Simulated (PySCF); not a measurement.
## Correlation energy of Cd²⁺ (cadmium, charge +2)

[Kr] 4d9 5p1, one real determinant (an excited configuration). Calculation: PySCF 2.14, in def2-QZVPPD with the def2 core potential (28 electrons); a scalar-relativistic core potential. Frozen: 4s2 4p6; 10 electrons correlated.

```json
{"level": "CCSD", "correlation energy (mhartree)": "-321.02"}
{"level": "(T)", "correlation energy (mhartree)": "-9.26"}
{"level": "CCSD(T)", "correlation energy (mhartree)": "-330.28"}
```

Diagnostics: T1 = 0.0079, D1 = 0.0347, largest double amplitude 0.036.

The real determinant used has ⟨L²⟩ near 8 against 12 for a pure F term, so it mixes terms.

Cost of the coupled-cluster step: of the order of 30 core-seconds, for 10 correlated electrons.

The reference is one real determinant that mixes LS terms of this configuration.
